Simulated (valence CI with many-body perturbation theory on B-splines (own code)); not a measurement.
Values are calculated unless marked as measured or tabulated.
# A CI+MBPT run for Rg³⁰⁺

Level of theory: valence CI with perturbative core correlation (CI+MBPT): three valence electrons over a frozen Dirac-Fock core [Xe] 4f14 5d10, a basis of 8 s, 8 p, 9 d, 9 f, 6 g, 3 h, 2 i functions for each j, with the one-electron correlation potential Σ1 (screened to all orders), the two-electron term Σ2, the three-electron term Σ3, Breit, model QED; selected single and double excitations, second order for the rest (own B-spline code, finite nucleus).

Command, and the settings that its task file holds:

```sh
python run_cv.py task.json out
```

```
atom Rg  Z=111  mass_number=282  rms_radius_fm=6.0522
core [Xe] 4f14 5d10
valence 5f1 6s2
avg = 1
basis = L
breit = 1
cap = 40000
capref = 1200
cscale = 1
de = 0.0
dress = 0
eps = 2e-08
h = 0.27
hh = 1
l2 = 3
lcore = 6
maxit = 60
n2 = 5
natural = 1
nlev = 60
nno = [5, 5, 6, 7, 5, 3, 2]
nroot = 26
nsp = [3, 3, 3, 2, 1, 0, 0]
pt2 = 1
qed = 1
rpa = 1
s1 = 1
s2 = 1
s3 = 1
screen = 1
tol = 2e-05
```

**Question.** Roughly how long does this run take on one core of Arm Neoverse V1, and how much memory?

**Answer.** 2.8 min on 1 thread of Arm Neoverse V1, with other jobs on the host, peak memory 0.84 GiB.

Log. The first blocks belong to the next ion, which gives the ionisation energy. Fields: 2J, parity (1 odd), roots, reference size, generating configurations, candidates as configurations/state functions, variational space P, stored matrix elements, Davidson steps; e2 is the range of second-order energies in hartree. The first line gives the box (bohr), its intervals, the orbitals and the steps of their self-consistent field. Window is the range of levels sought, series limit the energy at which the first omitted orbital would enter, core excitation an estimate of the first excitation out of the core, left out the lowest levels not solved, and shifts from estimates the range by which levels moved from their first estimate, all in cm⁻¹.

```
rmax 6.1 intervals 59 orbitals 82 references ['5f 6s2', '5f3', '5f2 6s', '5f2 6p', '5f 6s 6p'] scf 3 t 1.6
2J=8 par=0 roots 2 ref 27 generators 2 cand 1189/1189 P 742/742 nnz 0 it 0
2J=8 par=0 roots 2 ref 27 generators 7 cand 474/474 P 928/928 nnz 0 it 0
   second order: generators 10 cand 288/288 e2 -0.00000 -0.00000
2J=4 par=0 roots 2 ref 41 generators 3 cand 1149/1149 P 727/727 nnz 0 it 0
2J=4 par=0 roots 2 ref 41 generators 7 cand 463/463 P 927/927 nnz 0 it 0
   second order: generators 10 cand 263/263 e2 -0.00000 -0.00000
2J=0 par=0 roots 2 ref 15 generators 3 cand 333/333 P 319/319 nnz 0 it 0
2J=0 par=0 roots 2 ref 15 generators 7 cand 29/29 P 339/339 nnz 0 it 0
   second order: generators 9 cand 9/9 e2 -0.00000 -0.00000
reference levels 730, estimated 67, window 253057 1/cm; series limit 3336114, core excitation 1587918
2J=9 par=1 roots 7 ref 38 generators 4 cand 2727/9693 P 1825/7317 nnz 1.4e+07 it 4
2J=9 par=1 roots 7 ref 38 generators 10 cand 5756/19640 P 2385/9313 nnz 2.2e+07 it 5
   second order: generators 13 cand 6704/23644 e2 -0.00002 -0.00001
2J=3 par=1 roots 6 ref 40 generators 4 cand 2374/6224 P 1799/5102 nnz 7e+06 it 5
2J=3 par=1 roots 6 ref 40 generators 12 cand 5412/13342 P 2450/6851 nnz 1.1e+07 it 5
   second order: generators 15 cand 6968/17107 e2 -0.00001 -0.00001
2J=5 par=1 roots 8 ref 45 generators 6 cand 5276/13423 P 2322/7523 nnz 1.3e+07 it 5
2J=5 par=1 roots 8 ref 45 generators 14 cand 8037/22751 P 3374/10500 nnz 2.2e+07 it 5
   second order: generators 19 cand 8417/24493 e2 -0.00002 -0.00001
2J=11 par=1 roots 5 ref 28 generators 3 cand 2482/8183 P 1617/6314 nnz 1.1e+07 it 5
2J=11 par=1 roots 5 ref 28 generators 8 cand 5440/17848 P 2106/7948 nnz 1.7e+07 it 5
   second order: generators 12 cand 7945/28332 e2 -0.00002 -0.00001
2J=13 par=1 roots 3 ref 16 generators 2 cand 2023/6017 P 1425/4910 nnz 6.6e+06 it 4
2J=13 par=1 roots 3 ref 16 generators 3 cand 2001/4736 P 1836/6091 nnz 1e+07 it 4
   second order: generators 9 cand 5930/19732 e2 -0.00002 -0.00001
2J=7 par=1 roots 7 ref 44 generators 4 cand 4039/12375 P 2041/7661 nnz 1.4e+07 it 4
2J=7 par=1 roots 7 ref 44 generators 11 cand 6971/21723 P 2943/10464 nnz 2.4e+07 it 5
   second order: generators 15 cand 7474/22813 e2 -0.00003 -0.00001
2J=15 par=1 roots 3 ref 9 generators 3 cand 1426/3728 P 1332/4064 nnz 4.7e+06 it 4
...
2J=11 par=0 roots 3 ref 61 generators 6 cand 7143/22708 P 2619/8467 nnz 1.6e+07 it 5
   second order: generators 15 cand 9957/31529 e2 -0.00002 -0.00001
2J=17 par=1 roots 1 ref 2 generators 1 cand 1059/2444 P 839/2221 nnz 0 it 4
2J=17 par=1 roots 1 ref 2 generators 1 cand 848/1937 P 1064/2807 nnz 2.4e+06 it 4
   second order: generators 4 cand 4033/11502 e2 -0.00001 -0.00001
2J=13 par=0 roots 2 ref 47 generators 2 cand 2286/7100 P 1621/4160 nnz 4.2e+06 it 5
2J=13 par=0 roots 2 ref 47 generators 5 cand 5262/16658 P 2269/6332 nnz 9.3e+06 it 5
   second order: generators 14 cand 8526/25641 e2 -0.00002 -0.00001
left out: unestimated 485946, estimated 306231, shifts from estimates -17 to 15
operators 9.7
```

The Davidson iterations converged.

No measured spectrum was set against this ion. As an estimate, large intervals hold to a few tenths of a per cent, small ones and those within an open d or f shell to about a per cent. Core correlation moves these levels by up to 11000 cm⁻¹, and in measured spectra 5 to 20 % of such shifts remained as error; rates that hang on mixing are uncertain with them. The start configuration was taken from a lighter ion of the sequence.

- Valence energy: -95.47177 hartree
- Ionisation energy: 828.37 eV
- Reference configurations for the orbitals: 5f 6s2, 5f3, 5f2 6s, 5f2 6p, 5f 6s 6p
- Radial orbitals: 82
- Box radius: 6.079 bohr
- Largest variational space: 10500
- Lowest levels: (5f5/2^3) J=9/2 0.0, (5f5/2^3) J=3/2 25923, (5f5/2^3) J=5/2 42929, (5f5/2^2 5f7/2) J=11/2 [a] 58252, (5f5/2^2 5f7/2) J=9/2 [a] 72908, (5f5/2^2 5f7/2) J=5/2 [a] 81698, (5f5/2^2 5f7/2) J=13/2 82048, (5f5/2^2 5f7/2) J=3/2 [a] 82216, (5f5/2^2 5f7/2) J=7/2 [a] 84085, (5f5/2^2 5f7/2) J=7/2 [b] 94785, (5f5/2^2 5f7/2) J=15/2 95548, (5f5/2^2 6s) J=7/2 98909, (5f5/2^2 5f7/2) J=5/2 [b] 103170, (5f5/2^2 5f7/2) J=1/2 103440 cm⁻¹

Levels are named by their leading jj configuration (3d3/2^4 stands for four electrons in 3d with j = 3/2), which in mixed levels can hold well under half, so a name can repeat and another be missing. Letters in brackets count levels of one name in rising energy.
